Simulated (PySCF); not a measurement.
The same groups moved round the core (n-butane trifluoromethyl+silyl). Isolated molecules, 0 K electronic values unless said otherwise. One relaxed conformer stands for each flexible species; it need not be the lowest. Strings in code marks are SMILES.

These are M06-2X/def2-TZVP // B3LYP-D3(BJ)/def2-SVP (PySCF) values and carry that method's errors. All candidates: neutral, multiplicity 1. Excitations are Tamm–Dancoff values on a coarser integration grid. The basis has no diffuse functions, so Rydberg states are missing or too high.

```yaml
HOMO–LUMO gap: 11.06 eV
brightest of the four lowest singlets (TDA): 8.32 eV
T1 excitation (TDA): 7.75 eV
```

Q: Identify which member has these values.
A) `C[C@@H]([SiH3])CCC(F)(F)F` (Si–C–C–C torsion -63°, C–C–C–C torsion -176°)
B) `C[C@H]([C@@H](C)[SiH3])C(F)(F)F` (C–C–C–Si torsion 71°)
C) `CCC[C@@H]([SiH3])C(F)(F)F` (C–C–C–C torsion 176°, C–C–C–Si torsion 59°)
D) `C[C@@H](CC[SiH3])C(F)(F)F` (C–C–C–C torsion -64°, C–C–C–Si torsion -177°)

A: D, `C[C@@H](CC[SiH3])C(F)(F)F` (C–C–C–C torsion -64°, C–C–C–Si torsion -177°). The others give `C[C@@H]([SiH3])CCC(F)(F)F` (Si–C–C–C torsion -63°, C–C–C–C torsion -176°): 10.72 eV, 7.97 eV, 7.42 eV; `CCC[C@@H]([SiH3])C(F)(F)F` (C–C–C–C torsion 176°, C–C–C–Si torsion 59°): 11.42 eV, 8.69 eV, 8.03 eV; `C[C@H]([C@@H](C)[SiH3])C(F)(F)F` (C–C–C–Si torsion 71°): 10.93 eV, 8.92 eV, 7.64 eV
